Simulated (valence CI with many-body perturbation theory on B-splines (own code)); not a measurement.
# Energy levels of Mt⁵⁺

Method: configuration interaction combined with many-body perturbation theory (CI+MBPT): four valence electrons over a frozen Dirac-Fock core [Rn] 5f14, a basis of 9 s, 9 p, 10 d, 8 f, 5 g, 3 h, 1 i functions for each j, with the one-electron correlation potential Σ1, the two-electron term Σ2, the three-electron term Σ3, Breit, model QED; selected CI, second order for the rest, scaled by the run's own slope (own B-spline code, finite nucleus).

No measured levels were compared; by estimate terms of the open shell hold to 2 to 4 % of their energy, and close levels can change places; different configurations can be misplaced against each other by 1,000 to 8,000 cm⁻¹. Core correlation moves these levels by up to 14000 cm⁻¹, and in measured spectra 5 to 20 % of such shifts remained as error; rates that hang on mixing are uncertain with them. The start configuration was taken from a lighter ion of the sequence.

Levels 1 to 45 of 62, with energies above the lowest level, (6d3/2^4) J=0. "Leading %" is the weight of the configuration and term that name the level; weights of strongly mixed levels are sums over their largest components and can fall short. In the jj column 3d3/2^4 stands for four electrons in 3d with j = 3/2. Lifetimes count E1, E2, E3, M1 and M2 decay at the calculated energies, and are blank where another channel may lead or the interval is too uncertain; long ones can be off by a factor of two.

```
No.  Configuration  Term  J  E (cm⁻¹)  Leading %  Lifetime               Leading jj
  1            6d⁴    ³P  0       0.0         54                     6d3/2^4 (92 %)
  2            6d⁴    ⁵D  1     16195         65   8.10 ms     6d3/2^3 6d5/2 (94 %)
  3            6d⁴    ⁵D  2     24713         61   55.8 ms     6d3/2^3 6d5/2 (71 %)
  4            6d⁴    ³F  4     27033         31               6d3/2^3 6d5/2 (92 %)
  5            6d⁴    ⁵D  3     28550         42    746 ms     6d3/2^3 6d5/2 (74 %)
  6            6d⁴    ⁵D  0     39860         61   2.09 ms   6d3/2^2 6d5/2^2 (88 %)
  7            6d⁴    ³F  2     41624         32   3.87 ms   6d3/2^2 6d5/2^2 (75 %)
  8            6d⁴    ³H  4     42866         42   7.59 ms   6d3/2^2 6d5/2^2 (90 %)
  9            6d⁴    ³G  3     44217         46   6.39 ms   6d3/2^2 6d5/2^2 (75 %)
 10            6d⁴    ³P  1     44441         26   12.3 ms   6d3/2^2 6d5/2^2 (50 %)
 11            6d⁴    ³H  5     48365         69   11.9 ms   6d3/2^2 6d5/2^2 (98 %)
 12            6d⁴    ³D  2     48467         25   15.3 ms        6d3/2^3 7s (43 %)
 13          6d³7s    ⁵F  1     50765         51   7.64 ms        6d3/2^3 7s (40 %)
 14            6d⁴    ³H  6     51374         55    3.18 s   6d3/2^2 6d5/2^2 (96 %)
 15            6d⁴    ³F  3     53298         43   8.38 ms   6d3/2^2 6d5/2^2 (81 %)
 16            6d⁴    ³G  4     53875         58   26.3 ms   6d3/2^2 6d5/2^2 (90 %)
 17          6d³7s    ⁵F  2     56175         25   8.72 ms   6d3/2^2 6d5/2^2 (53 %)
 18            6d⁴    ³F  2     60210         28   4.13 ms   6d3/2^2 6d5/2^2 (53 %)
 19            6d⁴    ³F  4     63180         44   3.99 ms     6d3/2 6d5/2^3 (46 %)
 20          6d³7s    ⁵F  3     66562         81   5.48 ms  6d3/2^2 6d5/2 7s (84 %)
 21            6d⁴    ³F  3     67331         40   2.09 ms     6d3/2 6d5/2^3 (85 %)
 22            6d⁴    ³P  2     69230         18   6.38 ms  6d3/2^2 6d5/2 7s (43 %)
 23            6d⁴    ¹G  4     69369         32   5.09 ms   6d3/2^2 6d5/2^2 (40 %)
 24            6d⁴    ³G  5     70020         47   6.67 ms     6d3/2 6d5/2^3 (68 %)
 25            6d⁴    ³D  1     70373         54   2.18 ms     6d3/2 6d5/2^3 (57 %)
 26            6d⁴    ³F  2     72982         22   3.48 ms  6d3/2^2 6d5/2 7s (31 %)
 27            6d⁴    ¹S  0     73455         42   2.42 ms     6d3/2 6d5/2^3 (49 %)
 28            6d⁴    ¹I  6     74378         55   4.64 ms     6d3/2 6d5/2^3 (95 %)
 29          6d³7s    ⁵P  1     74526         46   3.42 ms  6d3/2^2 6d5/2 7s (64 %)
 30          6d³7s    ⁵F  4     75279         53   5.45 ms  6d3/2^2 6d5/2 7s (50 %)
 31            6d⁴    ³P  2     76422         29   3.11 ms  6d3/2^2 6d5/2 7s (28 %)
 32            6d⁴    ¹F  3     78181         40   4.30 ms     6d3/2 6d5/2^3 (78 %)
 33          6d³7s    ⁵F  5     80372         31   5.42 ms  6d3/2^2 6d5/2 7s (54 %)
 34          6d³7s    ³H  4     83290         42   6.31 ms  6d3/2^2 6d5/2 7s (70 %)
 35          6d³7s    ³G  3     83327         46   4.01 ms  6d3/2^2 6d5/2 7s (64 %)
 36            6d⁴    ³P  1     83567         30   2.13 ms  6d3/2^2 6d5/2 7s (50 %)
 37            6d⁴    ³F  2     83897         29   2.10 ms  6d3/2^2 6d5/2 7s (49 %)
 38          6d³7s    ³P  0     85627         49   9.66 ms  6d3/2^2 6d5/2 7s (31 %)
 39          6d³7s    ⁵P  3     87839         52   3.48 ms  6d3/2^2 6d5/2 7s (45 %)
 40            6d⁴    ¹G  4     89320         31   2.53 ms  6d3/2 6d5/2^2 7s (41 %)
 41            6d⁴    ³P  1     89809         40   2.02 ms     6d3/2 6d5/2^3 (36 %)
 42            6d⁴    ¹D  2     90400         38   2.51 ms     6d3/2 6d5/2^3 (34 %)
 43            6d⁴    ³F  3     91005         32   3.44 ms     6d3/2 6d5/2^3 (46 %)
 44            6d⁴    ¹S  0     94541         44   2.19 ms     6d3/2 6d5/2^3 (34 %)
 45          6d³7s    ³H  5     95934         45   3.09 ms  6d3/2 6d5/2^2 7s (74 %)
```

Where two levels of one J and parity lie close, their mixing, g and order are uncertain.

The ionisation energy to 6d³ ⁴F3/2 of the next ion comes out as 67.135 eV. All 62 levels together are meant to be complete up to 120090 cm⁻¹.

The calculation behind this took 7.7 min of wall time on one thread of Intel Xeon at 2.3 GHz. The host was shared, so the time is rough.
